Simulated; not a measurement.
H4BSi, SMILES `[BH-][SiH3]` (charge -1, multiplicity 1).

Z-matrix (Å, degrees):
```
Si
H 1 1.5091
H 1 1.5148 2 103.36
H 1 1.5380 2 99.87 3 -104.83
B 1 2.0209 2 115.14 4 -143.47
H 5 1.2302 1 108.91 2 153.47
```
Charge -1, spin multiplicity 1.

Question: Give the natural occupations of the active orbitals, the CASSCF energy and the corrected energy for frozen-core SC-NEVPT2@CASSCF(2e,2o)/aug-cc-pVTZ // PBE0-D3(BJ)/def2-TZVPD.

Answer: 
| Item | Result |
|---|---|
| natural occupations | 1.90, 0.10 |
| CASSCF energy | -315.8626 Ha |
| corrected energy | -316.0952 Ha |
